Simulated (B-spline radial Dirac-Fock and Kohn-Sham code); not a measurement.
# Core-hole lifetimes of Gd³⁺

System: the Gd³⁺ ion in the configuration [Xe] 4f7, inside a Watson sphere of charge -3 and radius 2.4 Å (a model of the Madelung potential; inside it an electron's potential energy is raised by 18.0 eV).

Input file task.json (cfg lists n, l and occupation; rrms is the nuclear radius in fm):

```json
{"items": [{
  "Z": 64,
  "q": 3,
  "cfg": [[1, 0, 2], [2, 0, 2], [2, 1, 6], [3, 0, 2], [3, 1, 6], [3, 2, 10], [4, 0, 2], [4, 1, 6], [4, 2, 10], [4, 3, 7], [5, 0, 2], [5, 1, 6]],
  "A": 158,
  "rrms": 5.1569,
  "watson": [-3, 2.4],
  "do": ["binding", "quiet", "decay"],
  "holes": ["K", "L1", "L2", "L3", "M1", "M2", "M3", "M4", "M5", "N1", "N2", "N3", "N4", "N5"]
}]}
```

Command: `python xray_run.py task.json out`

Level of theory: independent-particle radiative and Coulomb Auger rates from relativistic LDA hole-state orbitals, with Dirac-Fock energies; an atomic code on a B-spline grid.

Partial widths are in eV. Coster-Kronig decay leaves a hole in the same principal shell; its rates are the weakest part of the model, often 1.5 to 2.5 times too large and more for N holes. Holes without an open Auger channel, or with an unreliable SCF state, are not listed.

| hole | radiative | Auger | Coster-Kronig | total | fluorescence yield | lifetime (fs) |
| --- | --- | --- | --- | --- | --- | --- |
| K (1s) | 20.4 | 1.39 | 0 | 21.8 | 0.936 | 0.0302 |
| L1 (2s) | 0.401 | 1.74 | 2.59 | 4.73 | 0.0849 | 0.139 |
| L2 (2p1/2) | 0.672 | 2.61 | 0.632 | 3.91 | 0.172 | 0.168 |
| L3 (2p3/2) | 0.620 | 3.11 | 0 | 3.73 | 0.166 | 0.176 |
| M1 (3s) | 0.0132 | 0.715 | 11.6 | 12.3 | 0.00107 | 0.0534 |
| M2 (3p1/2) | 0.0132 | 0.798 | 7.39 | 8.20 | 0.00161 | 0.0802 |
| M3 (3p3/2) | 0.0135 | 0.887 | 6.55 | 7.45 | 0.00182 | 0.0884 |
| M4 (3d3/2) | 0.00735 | 1.00 | 0 | 1.01 | 0.00726 | 0.650 |
| M5 (3d5/2) | 0.00696 | 1.03 | 0 | 1.04 | 0.00672 | 0.635 |
| N1 (4s) | 0.000403 | 0.0838 | 9.71 | 9.79 | 4.11e-05 | 0.0672 |
| N2 (4p1/2) | 0.000751 | 0.0854 | 7.08 | 7.16 | 0.000105 | 0.0919 |
| N3 (4p3/2) | 0.000537 | 0.0908 | 6.88 | 6.97 | 7.69e-05 | 0.0944 |
| N4 (4d3/2) | 0.000331 | 0.0717 | 2.11 | 2.18 | 0.000152 | 0.302 |
| N5 (4d5/2) | 0.000304 | 0.0791 | 2.08 | 2.16 | ? | ? |

**Question.** What are the fluorescence yield and the lifetime of the N5 (4d5/2) hole?

**Answer.** The yield is the radiative width over the total, 0.000141, and the lifetime is ħ/Γ = 0.304 fs.

Values without a named source are computed, but for edge energies of neutral atoms, which are taken from tables.
